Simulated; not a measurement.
Reaction (redistribution): `C[O][V](=[O])([OH])[OH]` + `NC#C[SiH3]` → `[NH2][V](=[O])([OH])[OH]` + `COC#C[SiH3]`

Calculated with an electronic-structure code (gas phase, PBE0-D4/def2-TZVP geometries, no zero-point term in ΔE). CCSD(T)/CBS is the MP2 limit (def2-TZVPP, def2-QZVPP) plus CCSD(T) − MP2 in def2-TZVPP, frozen cores. Functionals use def2-TZVPP. For V outer-core shells are correlated without core-valence functions, which leaves a few kJ/mol of doubt a bond. Scalar relativity is left out up to krypton. One conformer a species, not always the lowest.

(1) Is it downhill or uphill in electronic energy at CCSD(T)/CBS, and by how much? (Estimate.)

(2) What do these levels give: BLYP-D4, r2SCAN0-D4, revPBE, LC-ωPBE, CCSD/def2-SVP, MP2/def2-QZVPP? (Best estimate.)

Largest T1 diagnostic among the species: 0.033, so the coupled-cluster value is less sure than usual.

## Answers

(1) Computed: Uphill: ΔE = +90.7 kJ/mol.

(2) The calculation gave: BLYP-D4 94.1, r2SCAN0-D4 95.1, revPBE 94.5, LC-ωPBE 94.3, CCSD/def2-SVP 104.0, MP2/def2-QZVPP 92.3 kJ/mol.

At CCSD(T), def2-SVP lies +15.6 kJ/mol from the extrapolated value and def2-TZVPP −1.2 kJ/mol. Leaving LDA and LC-ωPBE aside and taking each functional with its dispersion term where it has one, the values, not all of them listed here, spread over 8.0 kJ/mol, from ωB97M-V to r2SCAN-D4.

Wall-clock times of runs on species here (9 to 11 atoms): LC-wPBE/def2-TZVPP single point (4 runs), 2.6 to 4.3 s each on 2 to 4 threads, plus one NVIDIA H100 GPU for one of the runs; CCSD(T)/def2-QZVPP single point, 3.7 min on one NVIDIA H100 GPU, with 3 threads. They ran on Arm Neoverse V1 or Intel Xeon Platinum 8259CL (where recorded). Some hosts and some GPUs were shared, and the program was a development build.
